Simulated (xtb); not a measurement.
xtb input (GFN-FF):

```bash
xtb mol.xyz --gfnff --opt tight --chrg 0 --uhf 0
```
mol.xyz:
```
4

Sb     0.00257964    -0.00328867     0.34540711
F     -1.31061602    -0.95160558    -0.65180333
F     -0.18142934     1.61584890    -0.63579149
F      1.47742737    -0.64560754    -0.66971215
```

Output:

```
           -------------------------------------------------
          |                Calculation Setup                |
           -------------------------------------------------

          ==================== Thresholds ====================
          CN  :   150.00000
          rep :   500.00000
          disp:  2500.00000
          HB1 :   250.00000
          HB2 :   450.00000

          Pauling EN used:
          Z : 9  EN :  3.98
          Z :51  EN :  2.05
          electric field strengths (au): 0.000

           -------------------------------------------------
          |           Force Field Initialization            |
           -------------------------------------------------

          distances ...
          ----------------------------------------
          generating topology and atomic info file ...
          pair mat ...
          computing topology distances matrix with Floyd-Warshall algo ...
          making topology EEQ charges ...
          #fragments for EEQ constrain: 1
          ----------------------------------------
          generating topology and atomic info file ...
          pair mat ...
          computing topology distances matrix with Floyd-Warshall algo ...
          making topology EEQ charges ...
          #fragments for EEQ constrain: 1
          rings ...
          # BATM   0
          # H in HB   0

  atom   neighbors  erfCN metchar sp-hybrid imet pi  qest     coordinates
    1  Sb      3    2.78   0.01         3    0    0   0.547    0.004875   -0.006215    0.652725
    2  F       1    0.98   0.00         0    0    0  -0.182   -2.476705   -1.798274   -1.231730
    3  F       1    0.98   0.00         0    0    0  -0.182   -0.342852    3.053512   -1.201472
    4  F       1    0.98   0.00         0    0    0  -0.182    2.791933   -1.220021   -1.265573

          #atoms :   4
          #bonds :   3
          #angl  :   3
          #tors  :   0
          #nmol  :   1
          #optfrag :   1
           -------------------------------------------------
          |                   G F N - F F                   |
          |          A general generic force-field          |
          |                  Version 1.0.3                  |
           -------------------------------------------------
          Number of HB bonds (bound hydrogen)     0
          Number of HB bonds (unbound hydrogen)   0
          Number of XB bonds                      0

 E+G (total)                   0 d,  0 h,  0 min,  0.000 sec
 distance/D3 list               ...        0 min,  0.000 sec (  1.171%)
[...]
   gradient norm :     0.0000260 Eh/α   predicted    -0.2264663E-06 ( -26.52%)
   displ. norm   :     0.0008526 α      lambda       -0.1539812E-07
   maximum displ.:     0.0008518 α      in ANC's #3, #4, #5, ...

   *** GEOMETRY OPTIMIZATION CONVERGED AFTER 5 ITERATIONS ***

------------------------------------------------------------------------
 total energy gain   :        -0.0007653 Eh       -0.4802 kcal/mol
 total RMSD          :         0.0993833 a0        0.0526 Å
 total power (kW/mol):        -0.4018330 (step)-1405.3623 (real)
------------------------------------------------------------------------

 ANCopt (total)                0 d,  0 h,  0 min,  0.001 sec
 optimizer setup                ...        0 min,  0.000 sec (  8.967%)
 model hessian                  ...        0 min,  0.000 sec ( 14.174%)
 ANC generation                 ...        0 min,  0.000 sec ( 13.097%)
 coordinate transformation      ...        0 min,  0.000 sec (  2.410%)
 single point calculation       ...        0 min,  0.000 sec ( 12.299%)
 optimization log               ...        0 min,  0.000 sec ( 11.442%)
 hessian update                 ...        0 min,  0.000 sec (  1.771%)
 rational function              ...        0 min,  0.000 sec ( 19.668%)

================
 final structure:
================
4
 xtb: 6.7.1 (edcfbbe)
Sb           0.00289038114802       -0.00368481618197        0.38701434699123
F           -1.26716101503488       -0.91952148415498       -0.66569350374737
F           -0.17564312826724        1.56228471338006       -0.65021580468875
F            1.42787541215409       -0.62373130304311       -0.68300489855511

 Bond Distances (Angstroems)
 ---------------------------
Sb1-F2=1.8868        Sb1-F3=1.8868        Sb1-F4=1.8868        F2-Sb1=1.8868        F3-Sb1=1.8868        F4-Sb1=1.8868
 Sb F  Rav=1.8868 sigma=0.0000  Rmin=1.8868  Rmax=1.8868     3

 selected bond angles (degree)
 --------------------
F3-Sb1-F2= 91.86               F4-Sb1-F2= 91.86               F4-Sb1-F3= 91.86

 selected dihedral angles (degree)
 ---------------------------------

           -------------------------------------------------
          |                Final Singlepoint                |
           -------------------------------------------------
         :::::::::::::::::::::::::::::::::::::::::::::::::::::
         ::                     SUMMARY                     ::
         :::::::::::::::::::::::::::::::::::::::::::::::::::::
         :: total energy              -0.238508234742 Eh    ::
         :: gradient norm              0.000025972907 Eh/a0 ::
         ::.................................................::
         :: bond energy               -0.191988028677 Eh    ::
         :: angle energy               0.000401139183 Eh    ::
         :: torsion energy             0.000000000000 Eh    ::
         :: repulsion energy           0.015826032059 Eh    ::
         :: electrostat energy        -0.061712899330 Eh    ::
         :: dispersion energy         -0.001034477978 Eh    ::
         :: HB energy                  0.000000000000 Eh    ::
         :: XB energy                  0.000000000000 Eh    ::
         :: bonded atm energy          0.000000000000 Eh    ::
         :: external energy            0.000000000000 Eh    ::
         :: add. restraining           0.000000000000 Eh    ::
         :: total charge               0.000000000000 e     ::
         :::::::::::::::::::::::::::::::::::::::::::::::::::::

           -------------------------------------------------
          |                Property Printout                |
           -------------------------------------------------

molecular dipole:
                 x           y           z       tot (Debye)
 q only:        0.009      -0.012       1.243       3.160
           -------------------------------------------------
          |                Geometry Summary                 |
           -------------------------------------------------

      molecular mass/u    :      178.7549932
   center of mass at/Å    :        0.0003821      -0.0004872       0.0511684
  moments of inertia/u·Å² :        0.1129080E+03   0.1129080E+03   0.1396575E+03
rotational constants/cm⁻¹ :        0.1493042E+00   0.1493042E+00   0.1207069E+00

 * 3 selected distances

     #   Z          #   Z                                           value/Å
     1  51 Sb       2   9 F                                       1.8867914 (max)
     1  51 Sb       3   9 F                                       1.8867914 (min)
     1  51 Sb       4   9 F                                       1.8867914

 * 1 distinct bonds (by element types)

   Z      Z             #   av. dist./Å        max./Å        min./Å
   9 F   51 Sb          3     1.8867914     1.8867914     1.8867914

optimized geometry written to: xtbopt.xyz

           -------------------------------------------------
          | TOTAL ENERGY               -0.238508234742 Eh   |
          | GRADIENT NORM               0.000025972907 Eh/α |
           -------------------------------------------------
########################################################################
[WARNING] Runtime exception occurred
-1- gfnff_setup: Could not read topology file.
########################################################################

------------------------------------------------------------------------
------------------------------------------------------------------------
 total:
 SCF:
Note: The following floating-point exceptions are signalling: IEEE_UNDERFLOW_FLAG IEEE_DENORMAL
normal termination of xtb
 ANC optimizer:
```
